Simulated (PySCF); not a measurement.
C2H4F2GaN (SMILES CC#N.[F][GaH][F]), singlet, geometry from GFN2-xTB (such geometries of metal compounds can be far from the true shape). Base run: PySCF with DF-B3LYP/pcseg-0.

PySCF was given this input:
```python
from pyscf import gto, scf, dft

mol = gto.Mole()
mol.atom = '''
    Ga    0.30841176   -0.97288826    0.29103575
    H     1.25820285   -2.02303722   -0.17511333
    F     0.69704482   -0.02231632    1.70636083
    F    -1.40962144   -1.19448962    0.05251365
    C    -0.68058813    3.00424459   -1.23617479
    C    -0.09401813    1.71999204   -1.08981127
    N     0.39212321    0.68532602   -0.98857571
    H    -1.73834451    2.88730724   -1.47400468
    H    -0.18345979    3.55832025   -2.03235811
    H    -0.58119824    3.54549731   -0.29455641
'''
mol.basis = 'pcseg-0'
mol.verbose = 4
mol.max_memory = 1800
mol.build()

mf = dft.RKS(mol)
mf.xc = 'b3lyp'
mf = mf.density_fit(auxbasis='def2-universal-jkfit')
mf.kernel()
```

All variants below ran on the same shared machine, one core each. Differences are taken from the largest basis of the pcseg family in the series, which isn't the basis-set limit (pcseg-2: -8.625 eV). The cheapest run took very roughly 13 core-seconds.

```
setting  basis functions  cost, times the cheapest (rough)  difference in HOMO energy (eV)
-------  ---------------  --------------------------------  ------------------------------
pcseg-0               75                                 1                           0.563
pcseg-1              117                                 2                           0.045
pcseg-2              249                                 4                       reference
```

Times come from a shared machine, hold the start-up and are rough.
